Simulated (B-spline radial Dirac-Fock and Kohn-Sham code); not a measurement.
The Bi-like isoelectronic sequence (83 electrons), Z = 92 to 103

Method: Dirac-Fock energy differences between relaxed states, corrected for Breit and QED terms. Computed with a radial B-spline solver. Binding energies in eV, tabulated ground configurations. Correlation energy is missing from these numbers.

```tsv
ion	configuration	1s	3d3/2	4f7/2	6s	outermost level	NIST ionisation energy
U⁹⁺	[Xe] 4f14 5d10 6s2 6p3	115731.8	3870.6	519.5	165.4	134.4 (6p)	128.9 ± 2.2
Np¹⁰⁺	[Xe] 4f14 5d10 5f1 6s2 6p2	118825.0	4013.4	563.5	183.9	145.0 (5f)	151 ± 8
Pu¹¹⁺	[Xe] 4f14 5d10 5f1 6s2 6p2	121970.8	4164.8	614.4	206.9	169.3 (5f)	179 ± 9
Am¹²⁺	[Xe] 4f14 5d10 5f1 6s2 6p2	125188.2	4319.6	667.1	230.9	193.5 (6p)	–
Cm¹³⁺	[Xe] 4f14 5d10 5f1 6s2 6p2	?	?	?	?	?	?
Bk¹⁴⁺	[Xe] 4f14 5d10 5f2 6s2 6p1	131825.2	4632.5	770.9	277.9	236.4 (6p)	259 ± 12
Cf¹⁵⁺	[Xe] 4f14 5d10 5f3 6s2	135238.7	4789.7	821.4	300.4	270.5 (5f)	286 ± 15
Es¹⁶⁺	[Xe] 4f14 5d10 5f3 6s2	138730.2	4957.6	880.5	328.4	300.7 (5f)	317 ± 16
Fm¹⁷⁺	[Xe] 4f14 5d10 5f3 6s2	142292.2	5129.0	941.3	357.4	332.2 (5f)	351 ± 17
Md¹⁸⁺	[Xe] 4f14 5d10 5f3 6s2	145931.9	5303.9	1003.9	387.6	364.9 (5f)	386 ± 20
No¹⁹⁺	[Xe] 4f14 5d10 5f3 6s2	149648.8	5482.2	1068.2	418.8	398.7 (5f)	422 ± 21
Lr²⁰⁺	[Xe] 4f14 5d10 5f3 6s2	153439.9	5664.0	1134.3	451.2	433.8 (5f)	459 ± 24
```

Problem. Fill in the row of Cm¹³⁺.

Solution. 1s 128478.3, 3d3/2 4478.0, 4f7/2 721.5, 6s 256.0, outermost 215.7 (6p), NIST 235 ± 12 eV.

NIST's values are for the lowest levels; a dash marks a value that is missing or belongs to another shell. Their kind here: theoretical. Where a p, d or f shell is open in either ion the computed value averages over both j values and all terms, while the table refers to the lowest levels; that difference holds spin-orbit splitting (largest in heavy or highly charged ions), term energies where several electrons share open shells, and correlation, and it can reach 10 % or more.
